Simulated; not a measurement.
Someone proposes this structure and relaxes it. [Ge3H7]+ (intended: bonds 2 Ge–Ge, 7 Ge–H), every atom displaced at random, sigma 0.40 A.

```xyz
10

Ge     2.4190     0.0360    -0.1493
Ge    -0.5218    -1.3604    -0.1948
Ge    -1.6311    -0.5737     0.8867
H      3.4677     0.7054    -0.2309
H      2.8683     2.7744    -0.7345
H      0.5788    -1.3192    -1.7809
H      0.3461    -1.3374     0.5249
H     -3.2565    -0.4138     0.0742
H     -2.6019     1.2178    -0.8464
H     -1.6685     0.2709     2.4510
```
Charge +1, spin multiplicity 1.

Problem. What does the optimisation end at, by PBE/def2-TZVP, restricted?

Solution. After 29 energy evaluations the energy has fallen by 449.7 kcal/mol and the intended bonds are there. Against the start: Newly counted as bonds: Ge1–Ge2 (3.26 → 2.40 Å), Ge1–H5 (2.84 → 1.55 Å), Ge2–H6 (1.93 → 1.54 Å), Ge3–H8 (1.82 → 1.54 Å), Ge3–H9 (2.67 → 1.54 Å). The end point (C1): very flat minimum (lowest mode 16 cm⁻¹; its symmetry is not resolved).

Final geometry:
Bonds (Å): Ge1–Ge2 2.402, Ge1–H4 1.548, Ge1–H5 1.548, Ge2–Ge3 2.513, Ge2–H6 1.539, Ge2–H7 1.539, Ge3–H8 1.540, Ge3–H9 1.537, Ge3–H10 1.537; angles (°): Ge2–Ge1–H4 123.7, Ge2–Ge1–H5 123.6, H4–Ge1–H5 111.1, Ge1–Ge2–Ge3 99.1, Ge1–Ge2–H6 106.6, Ge1–Ge2–H7 106.8, Ge3–Ge2–H6 113.3, Ge3–Ge2–H7 113.3, H6–Ge2–H7 115.7, Ge2–Ge3–H8 99.7, Ge2–Ge3–H9 107.7, Ge2–Ge3–H10 107.1, H8–Ge3–H9 113.5, H8–Ge3–H10 113.9, H9–Ge3–H10 113.7.

Bonds are judged by distance (1.2 times the sum of covalent radii, 1.32 for bridging hydrogen, 1.5 where pieces are held stiffly; atoms across a flat four-ring of two O, N, S or halogen bridges, and doubly bridged s-block atoms, are not joined).
